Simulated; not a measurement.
# Nudged elastic band run: BBrCl2H2

input.yaml

```yaml
crystal:
  periodic: [false, false, false]
  atoms:
    - { symbol: B, position_ang: [-0.011095, 0.643712, -0.370642] }
    - { symbol: H, position_ang: [-0.007779, 0.860939, 0.795629] }
    - { symbol: Cl, position_ang: [1.504541, 0.534972, -1.236464] }
    - { symbol: Cl, position_ang: [-1.532066, 0.460337, -1.21431] }
    - { symbol: Br, position_ang: [0.093052, -3.057698, 1.419784] }
    - { symbol: H, position_ang: [0.089347, -2.527561, 2.725203] }
basis:
  gaussian: { orbitals: def2-SVP }
hamiltonian:
  xc: hf
neb:
  order_check: false
  images: 4
  f_tol: 0.05
  max_iterations: 60
  climbing: false
  final_atoms:
    - { symbol: B, position_ang: [0.02310104, -0.68775231, -0.90401574] }
    - { symbol: H, position_ang: [0.00418624, 0.28646357, 2.82624418] }
    - { symbol: Cl, position_ang: [1.51228267, 0.20460686, -1.09166675] }
    - { symbol: Cl, position_ang: [-1.51016311, 0.13596823, -1.04699729] }
    - { symbol: Br, position_ang: [0.07114744, -2.56702845, -0.5495123] }
    - { symbol: H, position_ang: [0.03544572, -0.45755689, 2.88514789] }
  initial_path:
    images:
      - { positions_ang: [[-0.011095, 0.643712, -0.370642], [-0.007779, 0.860939, 0.795629], [1.504541, 0.534972, -1.236464], [-1.532066, 0.460337, -1.21431], [0.093052, -3.057698, 1.419784], [0.089347, -2.527561, 2.725203]] }
      - { positions_ang: [[-0.00698179, 0.39179389, -0.21389487], [-0.00431376, 0.49708257, 1.10135791], [1.54630951, 0.34223442, -1.10576766], [-1.56429347, 0.29633655, -1.09110032], [0.09568142, -2.72768564, 1.11915083], [0.06959809, -1.8850608, 2.30945412]] }
      - { positions_ang: [[-0.00286857, 0.13987578, -0.05714774], [-0.00084853, 0.13322614, 1.40708682], [1.58807802, 0.14949684, -0.97507133], [-1.59652095, 0.13233611, -0.96789064], [0.09831084, -2.39767328, 0.81851766], [0.04984918, -1.24256059, 1.89370523]] }
      - { positions_ang: [[0.00397064, -0.12641709, -0.16382249], [0.00154452, 0.01833105, 1.81320986], [1.58962635, 0.08342381, -0.94611188], [-1.59214037, 0.06746236, -0.93442809], [0.09392993, -2.29953936, 0.4246584], [0.03906893, -0.82855977, 1.92569421]] }
      - { positions_ang: [[0.01353584, -0.4070847, -0.53391911], [0.00286538, 0.15239731, 2.31972702], [1.55095451, 0.14401533, -1.01888931], [-1.55115174, 0.10171529, -0.99071269], [0.08253868, -2.43328391, -0.06242695], [0.03725733, -0.64305833, 2.40542105]] }
      - { positions_ang: [[0.02310104, -0.68775231, -0.90401574], [0.00418624, 0.28646357, 2.82624418], [1.51228267, 0.20460686, -1.09166675], [-1.51016311, 0.13596823, -1.04699729], [0.07114744, -2.56702845, -0.5495123], [0.03544572, -0.45755689, 2.88514789]] }
```

Command:

```bash
$ dft run input.yaml --threads 1 --pin off --max-ram 2048MiB --backend cpu --events-out ev --progress --plain --runs-dir out
```

Output, in part (warnings, iteration lines, the closing report on the highest movable image, with atoms numbered from 0):

```
NEB end point (image 0): max|allowed force component| = 2.908e-2 eV/Å (the criterion of neb.relax_end_points is 1.000e-2)
NEB end point (image 5): max|allowed force component| = 1.308e-2 eV/Å (the criterion of neb.relax_end_points is 1.000e-2)
NEB iter   1: max|band force component| = 3.758e0 eV/Å  barrier→ = 2.8617 eV  barrier← = 2.9923 eV  Δτ_max = 0.2000 Å  (213 SCF iters)
NEB iter   2: max|band force component| = 1.882e0 eV/Å  barrier→ = 2.1211 eV  barrier← = 2.2517 eV  Δτ_max = 0.1986 Å  (130 SCF iters)
NEB iter   3: max|band force component| = 2.537e0 eV/Å  barrier→ = 1.0419 eV  barrier← = 1.1725 eV  Δτ_max = 0.0994 Å  (130 SCF iters)
NEB iter   4: max|band force component| = 2.440e0 eV/Å  barrier→ = 0.9001 eV  barrier← = 1.0306 eV  Δτ_max = 0.0501 Å  (132 SCF iters)
NEB iter   5: max|band force component| = 1.164e0 eV/Å  barrier→ = 0.8351 eV  barrier← = 0.9656 eV  Δτ_max = 0.0502 Å  (131 SCF iters)
NEB iter   6: max|band force component| = 7.281e-1 eV/Å  barrier→ = 0.8199 eV  barrier← = 0.9504 eV  Δτ_max = 0.0505 Å  (130 SCF iters)
NEB iter   7: max|band force component| = 1.335e0 eV/Å  barrier→ = 0.7938 eV  barrier← = 0.9243 eV  Δτ_max = 0.0250 Å  (133 SCF iters)
NEB iter   8: max|band force component| = 4.234e-1 eV/Å  barrier→ = 0.7855 eV  barrier← = 0.9161 eV  Δτ_max = 0.0501 Å  (130 SCF iters)
NEB iter   9: max|band force component| = 5.906e-1 eV/Å  barrier→ = 0.8264 eV  barrier← = 0.9569 eV  Δτ_max = 0.0250 Å  (134 SCF iters)
NEB iter  10: max|band force component| = 4.036e-1 eV/Å  barrier→ = 0.8433 eV  barrier← = 0.9738 eV  Δτ_max = 0.0251 Å  (133 SCF iters)
NEB iter  11: max|band force component| = 2.262e-1 eV/Å  barrier→ = 0.8412 eV  barrier← = 0.9717 eV  Δτ_max = 0.0250 Å  (128 SCF iters)
NEB iter  12: max|band force component| = 1.842e-1 eV/Å  barrier→ = 0.8500 eV  barrier← = 0.9805 eV  Δτ_max = 0.0250 Å  (133 SCF iters)
NEB iter  13: max|band force component| = 4.970e-1 eV/Å  barrier→ = 0.8539 eV  barrier← = 0.9844 eV  Δτ_max = 0.0125 Å  (127 SCF iters)
NEB iter  14: max|band force component| = 8.936e-2 eV/Å  barrier→ = 0.8604 eV  barrier← = 0.9909 eV  Δτ_max = 0.0249 Å  (119 SCF iters)
NEB iter  15: max|band force component| = 1.123e-1 eV/Å  barrier→ = 0.8596 eV  barrier← = 0.9902 eV  Δτ_max = 0.0125 Å  (117 SCF iters)
NEB iter  16: max|band force component| = 2.180e-1 eV/Å  barrier→ = 0.8545 eV  barrier← = 0.9851 eV  Δτ_max = 0.0063 Å  (119 SCF iters)
NEB iter  17: max|band force component| = 1.091e-1 eV/Å  barrier→ = 0.8582 eV  barrier← = 0.9888 eV  Δτ_max = 0.0125 Å  (105 SCF iters)
NEB iter  18: max|band force component| = 8.750e-2 eV/Å  barrier→ = 0.8611 eV  barrier← = 0.9916 eV  Δτ_max = 0.0125 Å  (111 SCF iters)
NEB iter  19: max|band force component| = 6.398e-2 eV/Å  barrier→ = 0.8627 eV  barrier← = 0.9932 eV  Δτ_max = 0.0125 Å  (111 SCF iters)
NEB iter  20: max|band force component| = 7.639e-2 eV/Å  barrier→ = 0.8618 eV  barrier← = 0.9924 eV  Δτ_max = 0.0063 Å  (105 SCF iters)
NEB iter  21: max|band force component| = 1.014e-1 eV/Å  barrier→ = 0.8613 eV  barrier← = 0.9919 eV  Δτ_max = 0.0031 Å  (98 SCF iters)
NEB iter  22: max|band force component| = 8.389e-2 eV/Å  barrier→ = 0.8629 eV  barrier← = 0.9934 eV  Δτ_max = 0.0031 Å  (100 SCF iters)
NEB iter  23: max|band force component| = 1.354e-1 eV/Å  barrier→ = 0.8618 eV  barrier← = 0.9923 eV  Δτ_max = 0.0016 Å  (92 SCF iters)
NEB iter  24: max|band force component| = 2.530e-2 eV/Å  barrier→ = 0.8621 eV  barrier← = 0.9926 eV  Δτ_max = 0.0000 Å  (232 SCF iters)
Total energy: -95693.99749254 eV, -3516.6895441295 hartree
Atom 0 at     0.020624    -0.528689    -0.135354 Å, force     0.022551    -1.178564    -0.456588 eV/Å
Atom 1 at     0.014850     0.139883     1.524345 Å, force     0.005048    -0.164423     0.648792 eV/Å
Atom 2 at     1.521645     0.229397    -0.668310 Å, force    -0.034118    -0.042214     0.132617 eV/Å
Atom 3 at    -1.517382     0.162691    -0.653497 Å, force     0.038143    -0.040911     0.132444 eV/Å
Atom 4 at     0.065786    -2.470806     0.393070 Å, force    -0.006568     0.122129    -0.814052 eV/Å
Atom 5 at     0.030477    -0.617775     1.658947 Å, force    -0.025057     1.303984     0.356787 eV/Å
Dipole moment:    -0.002547     0.177008     0.262409 e Å
```

The forces met the threshold. No image climbed, so the highest image needn't sit at the top of the path. A band with more images between the same ends climbed to 1.92 eV, so this one has probably stepped over the top. The orbitals stay closed-shell, which can raise the energy where a bond breaks towards radicals; this wasn't checked here.

Final band (atoms are numbered from 1 in the order of the input):

| image | path coordinate (Å) | energy (eV) | B1–H2 (Å) | Br5–H6 (Å) | B1–Br5 (Å) |
| --- | --- | --- | --- | --- | --- |
| 0 | 0.00 | 0.00 | 1.19 | 1.41 | 4.11 |
| 1 | 1.12 | 0.04 | 1.19 | 1.41 | 3.63 |
| 2 | 2.24 | 0.69 | 1.21 | 1.45 | 2.77 |
| 3 | 3.36 | 0.86 | 1.79 | 2.24 | 2.01 |
| 4 | 4.48 | -0.07 | 2.87 | 3.14 | 1.91 |
| 5 | 5.60 | -0.13 | 3.86 | 4.03 | 1.91 |

Time of the run: 110 s on 1 thread of Intel(R) Xeon(R) 6975P-C (Granite Rapids), on a shared host, peak memory 0.22 GiB.
